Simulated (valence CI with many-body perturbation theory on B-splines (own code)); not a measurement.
The numbers below are computed, except where a source is named.
**Basis-set convergence for Fl XII**

Level of theory: valence CI with perturbative core correlation (CI+MBPT): three valence electrons over a frozen Dirac-Fock core [Rn] 5f14, a basis of 7 s, 7 p, 8 d, 6 f, 4 g, 1 h functions for each j, with the one-electron correlation potential Σ1 (screened to all orders), the two-electron term Σ2, the three-electron term Σ3, Breit, model QED; selected single and double excitations, second order for the rest, scaled by the run's own slope (own B-spline code, finite nucleus).

No measured spectrum was set against this ion. As an estimate, terms of the open shell hold to 2 to 4 % of their energy, and close levels can change places. The start configuration was taken from a lighter ion of the sequence.

The reference run has the lowest level (6d3/2^3) J=3/2 and an ionisation energy of 178.448 eV. Its largest variational space holds 7101 state functions.

Levels are named by their leading jj configuration (3d3/2^4 stands for four electrons in 3d with j = 3/2), which in mixed levels can hold well under half, so a name can repeat and another be missing. Letters in brackets count levels of one name in rising energy.

Changed runs:
A. basis 6 s, 6 p, 5 d, 5 f, 1 g
B. basis 5 s, 5 p, 4 d, 4 f

Excitation energies of the reference run in cm⁻¹, and shifts in cm⁻¹:

| Level | Reference | A | B |
| --- | --- | --- | --- |
| (6d3/2^2 6d5/2) J=5/2 [a] | 41554 | -158 | -405 |
| (6d3/2^2 6d5/2) J=3/2 | 47661 | -78 | +8.4 |
| (6d3/2^2 6d5/2) J=7/2 | 52217 | -14 | +273 |
| (6d3/2^2 6d5/2) J=1/2 | 52763 | -36 | +206 |
| (6d3/2^2 6d5/2) J=9/2 | 53359 | +65 | +658 |
| (6d3/2^2 6d5/2) J=5/2 [b] | 75496 | +143 | +839 |
| (6d3/2 6d5/2^2) J=7/2 [a] | 93199 | -109 | -64 |
| (6d3/2 6d5/2^2) J=9/2 | 97993 | -71 | +206 |
| (6d3/2 6d5/2^2) J=3/2 [a] | 102170 | -49 | +73 |
| (6d3/2 6d5/2^2) J=1/2 | 103685 | -35 | +263 |
| (6d3/2 6d5/2^2) J=5/2 [a] | 107754 | +28 | +614 |
| (6d3/2 6d5/2^2) J=11/2 | 108418 | +111 | +1133 |
| Ionisation energy (eV) | 178.448 | -0.045 | -0.104 |

Cost: 3 timed runs behind this took 68 to 87 s of wall time each, on one thread of Arm Neoverse V1. The hosts were shared with other jobs, which can slow a run.
